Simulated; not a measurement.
Program: an electronic-structure code. Geometries: PBE0-D4/def2-TZVP. ΔE: electronic, gas phase. CBS: MP2 limit from def2 TZ/QZ plus the TZ coupled-cluster correction, frozen cores. DFT in def2-TZVPP. B3LYP here is the variant with VWN-RPA as its local correlation; programs differ in this. For Ga outer-core shells are correlated without core-valence functions, which leaves a few kJ/mol of doubt a bond. Scalar relativity is left out up to krypton. One conformer a species, not always the lowest.

`FB1O[SiH2]1` + `C[O][Ga]([NH2])[F]` → `NB1O[SiH2]1` + `C[O][Ga]([F])[F]`  (redistribution)

`FB1O[SiH2]1`:

Cartesian coordinates in Å:
```
F 0.054 -1.424 -1.972
B 0.043 -0.618 -0.942
O 0.381 0.679 -0.842
Si -0.123 0.181 0.759
H -1.322 0.909 1.237
H 0.967 0.273 1.759
```

`C[O][Ga]([NH2])[F]`:

```xyz
10

C    -0.051    0.830   -1.796
O     0.011    0.888   -0.388
Ga    0.026   -0.554    0.629
N     0.213   -0.527    2.416
F    -0.052   -2.096   -0.205
H    -0.935    1.372   -2.146
H    -0.102   -0.193   -2.183
H     0.836    1.312   -2.220
H     0.049    0.319    2.935
H     0.005   -1.350    2.956
```

`NB1O[SiH2]1`:

Z-matrix (Å, degrees):
```
Si
B 1 1.889
O 1 1.728 2 44.2
H 1 1.484 2 125.1 3 87.8
H 1 1.484 2 125.1 3 -87.8
N 2 1.384 1 166.3 3 -180.0
H 6 1.003 2 122.8 1 -0.0
H 6 1.007 2 122.3 1 180.0
```

`C[O][Ga]([F])[F]`:

Cartesian coordinates in Å:
```
C 0.729 0.417 -0.957
O -0.066 -0.662 -0.497
Ga -0.886 -0.630 1.049
F -0.768 0.742 2.111
F -1.849 -1.964 1.582
H 0.323 0.780 -1.905
H 1.748 0.061 -1.129
H 0.769 1.255 -0.255
```

Q: Is it downhill or uphill in electronic energy at CCSD(T)/CBS, and by how much? (Best estimate.)

A: The calculation gave: Downhill: ΔE = -4.6 kJ/mol.

Q: What do these levels give: r2SCAN-D4, B2PLYP, PBE, r2SCAN, PBE0, B3LYP, HF/def2-TZVPP, MP2/def2-TZVPP, CCSD/def2-TZVPP, CCSD(T)/def2-TZVPP, SCS-MP2/def2-QZVPP, CCSD/CBS(def2)? (Best estimate.)

A: the program gave: r2SCAN-D4 -14.0, B2PLYP -12.5, PBE -14.8, r2SCAN -14.1, PBE0 -13.1, B3LYP -12.5, HF/def2-TZVPP -11.9, MP2/def2-TZVPP -11.4, CCSD/def2-TZVPP -9.2, CCSD(T)/def2-TZVPP -9.7, SCS-MP2/def2-QZVPP -10.2, CCSD/CBS(def2) -4.1 kJ/mol.

Largest T1 diagnostic among the species: 0.015.

Wall-clock times of runs on species here (6 to 10 atoms): PBE0-D4/def2-TZVPP single point (4 runs), 1.9 to 7 s each on 2 to 4 threads; MP2/def2-QZVPP single point (4 runs), 7.5 to 46 s each on 2 to 4 threads, plus one NVIDIA H100 GPU for one of the runs; PBE0-D4/def2-TZVP relaxation (4 runs), 20 s to 2 min each on 2 to 4 threads, plus one NVIDIA H100 GPU for one of the runs; PBE0-D4/def2-TZVP vibrational analysis (3 runs), 69 s to 5.2 min each on 2 to 4 threads. They ran on various AMD EPYC and Arm Neoverse processors (where recorded). Some hosts and some GPUs were shared, and the program was a development build.
